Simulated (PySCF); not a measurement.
N-methylpropan-2-imine (C₄H₉N), SMILES CN=C(C)C. Atoms are numbered in the order given.

```xyz
14

C     -0.1020    -0.9222     1.7082
N      0.5508     0.0600     0.8667
C      0.1049     0.2498    -0.3247
C      0.7887     1.2738    -1.1943
C     -1.0749    -0.4903    -0.9272
H     -0.0782    -1.9475     1.2689
H     -1.1773    -0.6851     1.8878
H      0.3982    -0.9707     2.6960
H      1.1767     0.8058    -2.1249
H      0.0730     2.0618    -1.5142
H      1.6244     1.7387    -0.6403
H     -1.9921    -0.3264    -0.3216
H     -0.8949    -1.5868    -0.9239
H     -1.2855    -0.1765    -1.9667
```

Geometry: PBE-D3(BJ)/def2-SVP.

Level of theory: PySCF with PBE/def2-TZVP.

Atomic charges (e):

```csv
atom,IAO,meta-Löwdin
C1,-0.32,…
N2,-0.29,-0.27
C3,0.18,…
C4,-0.44,-0.36
C5,-0.47,-0.38
H6,0.13,0.10
H7,0.13,0.10
H8,0.15,0.12
H9,0.15,…
H10,0.15,…
H11,0.16,…
H12,0.16,…
H13,0.16,…
H14,0.15,…
```

**Question.** Some entries are withheld; supply them. (An estimate is asked for; the answer gives what the named calculation found.)

**Answer.** 
- C1, meta-Löwdin: -0.25
- C3, meta-Löwdin: 0.16
- H9, meta-Löwdin: 0.12
- H10, meta-Löwdin: 0.12
- H11, meta-Löwdin: 0.13
- H12, meta-Löwdin: 0.13
- H13, meta-Löwdin: 0.13
- H14, meta-Löwdin: 0.12

**Question.** Give the Mayer and Wiberg (Löwdin basis) orders of the bonds. (An estimate is asked for; the answer gives what the named calculation found.)

**Answer.** 
```
bond    Mayer  Wiberg
------  -----  ------
C1–N2    0.99    1.40
N2–C3    2.07    2.16
C3–C4    0.99    1.26
C3–C5    0.98    1.24
C1–H6    0.95    0.91
C1–H7    0.95    0.91
C1–H8    0.98    0.92
C4–H9    0.95    0.88
C4–H10   0.95    0.89
C4–H11   0.96    0.89
C5–H12   0.95    0.88
C5–H13   0.95    0.88
C5–H14   0.96    0.89
```
